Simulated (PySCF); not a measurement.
Species: C₃H₇BO₂.
Numbering: `[BH2:1][CH:2]1[O:3][CH2:4][CH2:5][O:6]1` (hydrogens: H7, H8 on B1; H9 on C2; H10, H11 on C4; H12, H13 on C5)

Method: PBE0-D3(BJ)/def2-SVP geometry optimisation, gas phase (PySCF); density fitting, grid level 1; the optimiser is geomeTRIC in internal coordinates, started from a GFN2-xTB structure with every atom displaced at random (about 0.01 Å).

Step 0: E = -7978.6675 eV
```
atom  x, y, z in Å  |  force x, y, z in eV/Å
B1      2.0956   -0.4257    1.2772   -1.792   1.384  -1.382
C2      0.7390   -0.2720    0.4349    0.052   0.490   0.618
O3     -0.4667   -0.7137    1.0367    1.638   0.070   0.498
C4     -1.4695   -0.2457    0.2302   -2.098  -0.217  -0.081
C5     -0.8897    0.9223   -0.5694    0.369   0.419   0.421
O6      0.4380    1.0070   -0.1007    0.330  -0.593   0.238
H7      2.1580   -1.2615    2.0512    0.232  -1.355   1.135
H8      2.9763    0.3073    1.0005    0.601   0.259  -0.146
H9      0.9564   -0.9532   -0.4115    0.212  -0.477  -0.580
H10    -2.3328    0.0461    0.8854    0.430  -0.060  -0.436
H11    -1.8465   -1.0504   -0.4418    0.067   0.163  -0.010
H12    -1.3691    1.8872   -0.3432   -0.108  -0.048  -0.115
H13    -0.9402    0.7429   -1.6542    0.067  -0.036  -0.159
```

Step 1: E = -7978.8008 eV
```
atom  x, y, z in Å  |  force x, y, z in eV/Å
B1      2.0150   -0.3388    1.3080    0.209  -0.710  -0.421
C2      0.7711   -0.3325    0.3470   -0.131  -0.006  -0.225
O3     -0.4001   -0.7842    0.9717   -0.386   0.120   0.058
C4     -1.4934   -0.2488    0.2488    0.452   0.032   0.106
C5     -0.8721    0.9172   -0.5530   -0.008  -0.030   0.049
O6      0.4754    0.9422   -0.1543   -0.140   0.136   0.035
H7      2.1076   -1.2600    2.0914   -0.024   0.287   0.065
H8      2.9354    0.4032    1.0834   -0.043   0.144   0.156
H9      1.0030   -1.0215   -0.5296    0.125   0.140   0.305
H10    -2.2677    0.0811    0.9562    0.012  -0.031   0.067
H11    -1.9308   -1.0055   -0.4190   -0.078  -0.126  -0.110
H12    -1.3239    1.8895   -0.3156   -0.031   0.074  -0.003
H13    -0.9706    0.7487   -1.6398    0.042  -0.029  -0.081
```

Step 2: E = -7978.8295 eV
```
atom  x, y, z in Å  |  force x, y, z in eV/Å
B1      2.0277   -0.3933    1.2710    0.030   0.202   0.064
C2      0.7581   -0.3358    0.3469   -0.018  -0.085   0.075
O3     -0.4141   -0.7789    0.9809   -0.067   0.120  -0.069
C4     -1.4921   -0.2462    0.2452    0.064  -0.081   0.049
C5     -0.8720    0.9241   -0.5516   -0.012  -0.034  -0.002
O6      0.4692    0.9502   -0.1375    0.056  -0.032   0.102
H7      2.1520   -1.2359    2.1256   -0.087  -0.052  -0.116
H8      2.9080    0.4062    1.0783    0.060  -0.033  -0.050
H9      0.9899   -1.0172   -0.5237   -0.002   0.007  -0.019
H10    -2.2714    0.0766    0.9518   -0.015  -0.012  -0.005
H11    -1.9245   -1.0095   -0.4280   -0.017   0.019  -0.020
H12    -1.3305    1.8976   -0.3215    0.004  -0.005  -0.010
H13    -0.9513    0.7528   -1.6421    0.005  -0.015   0.001
```

Problem. Estimate the geometry and energy of step 3. (The exact step hangs on the optimiser's Hessian estimate; all steps are aligned on step 2, rigid shifts and turns removed.)

Solution. E = -7978.8372 eV, largest force 0.114 eV/Å
```
atom  x, y, z in Å  |  force x, y, z in eV/Å
B1      2.0363   -0.3824    1.2645   -0.058   0.030   0.050
C2      0.7558   -0.3205    0.3596    0.010   0.092   0.068
O3     -0.4151   -0.7622    0.9970    0.031   0.039  -0.030
C4     -1.4906   -0.2483    0.2488    0.014  -0.053   0.019
C5     -0.8730    0.9211   -0.5510   -0.023   0.025  -0.039
O6      0.4639    0.9636   -0.1229   -0.016  -0.019   0.038
H7      2.1175   -1.2539    2.0914    0.043  -0.033  -0.010
H8      2.9411    0.3916    1.0744   -0.006  -0.045  -0.036
H9      0.9844   -1.0009   -0.5113    0.006  -0.037  -0.046
H10    -2.2802    0.0715    0.9456   -0.007  -0.008  -0.010
H11    -1.9108   -1.0196   -0.4245    0.000   0.026   0.000
H12    -1.3430    1.8926   -0.3356    0.005  -0.010  -0.013
H13    -0.9374    0.7380   -1.6409    0.001  -0.008   0.011
```

The energy changes by -0.0076 eV. The first-order estimate −F·Δx gives -0.0146 eV and the mean of the old and new forces, exact on a quadratic surface, -0.0080 eV. The step makes an angle of 63° with the force vector and moves no atom by more than 0.052 Å.

The cost below is that of the whole optimisation. The run took 84 s of wall time on Arm Neoverse N1, one thread, no GPU, on a shared host, and the process peaked at 0.52 GiB of memory.
